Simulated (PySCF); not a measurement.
Compound: C₃H₁₀BN.
SMILES with atom numbers: `[BH3-:1][NH2+:2][CH:3]1[CH2:4][CH2:5]1` (hydrogens: H6, H7, H8 on B1; H9, H10 on N2; H11 on C3; H12, H13 on C4; H14, H15 on C5)

Computed, not measured: TDDFT CAM-B3LYP/def2-SVPD, vertical, gas phase, core orbitals frozen in the response in PySCF 2.14.0, density-fitted response routines. The structure is a single PBE0-D3(BJ)/def2-SVP conformer in the gas phase; no vibrational or solvent corrections. Torsions of this conformer, `[BH3-:1][NH2+:2][CH:3]1[CH2:4][CH2:5]1`: B1–N2–C3–C4 -86°.

Task: Predict the UV-vis stick spectrum at this level.

Result: 

```csv
state,E (eV),λ (nm),ν̃ (cm⁻¹),f,"main configurations (H = HOMO, L = LUMO)"
S1,7.01,176.9,56540,0.021,"H-1→L (84%), H-1→L+2 (10%)"
S2,7.09,174.8,57220,0.017,"H→L (85%), H→L+2 (8%)"
S3,7.89,157.2,63620,0.0088,H-2→L (81%)
S4,8.02,154.5,64720,0.0031,H-1→L+1 (71%)
S5,8.04,154.1,64890,0.0019,"H→L+1 (73%), H-1→L+1 (11%)"
S6,8.28,149.8,66760,0.058,"H→L+3 (70%), H→L+4 (9%)"
S7,8.35,148.5,67330,0.078,"H-1→L+3 (60%), H-1→L+4 (18%), H-1→L+5 (8%)"
S8,8.46,146.6,68200,0.0053,"H-3→L (66%), H→L+2 (16%)"
S9,8.51,145.7,68610,0.0087,"H-2→L+1 (42%), H-1→L+2 (16%), H-2→L+2 (9%)"
S10,8.59,144.4,69260,0.011,"H→L+2 (47%), H→L+4 (18%), H-3→L (15%)"
```

Triplets, Tamm–Dancoff:

```json
{"state": "T1", "E (eV)": "6.87", "λ (nm)": "180.5", "main configurations (H = HOMO, L = LUMO)": "H-1→L (78%), H-1→L+2 (12%)"}
{"state": "T2", "E (eV)": "6.96", "λ (nm)": "178.2", "main configurations (H = HOMO, L = LUMO)": "H→L (79%), H→L+2 (8%)"}
{"state": "T3", "E (eV)": "7.70", "λ (nm)": "161.1", "main configurations (H = HOMO, L = LUMO)": "H-2→L (82%)"}
{"state": "T4", "E (eV)": "7.90", "λ (nm)": "156.8", "main configurations (H = HOMO, L = LUMO)": "H→L+1 (65%)"}
```

The lowest singlet comes at 177 nm (676 kJ/mol) in the vacuum ultraviolet; it is weak; its leading configuration is HOMO-1→LUMO (84%). The most intense listed level is S7 at 8.35 eV (149 nm, f = 0.078), 1.34 eV above S1. Löwdin shares by element: HOMO (one of a set within 0.03 eV) hydrogen 45% or more, boron 42%, nitrogen 6%; LUMO hydrogen 29% or more, boron 15%, carbon 13% or more (atoms not listed hold the other 43%). The listed states span 1.58 eV, and the widest gap between neighbours is 0.79 eV (S2 to S3). Weighted by f, the mean energy of these states is 8.09 eV. Of the 10 states listed, 5 reach f = 0.01 and none stays under 0.0005. The vertical ionisation energy (ΔSCF) is 10.22 eV, 1.63 eV above S10. Only the lowest 10 singlets were computed, as vertical energies without vibronic structure.


Cost: the TDDFT CAM-B3LYP/def2-SVPD run behind this (15 atoms in its input) needed 3.5 min of wall time on one thread of Arm Neoverse N1, with a peak memory of 0.96 GiB. The host was shared with other jobs.
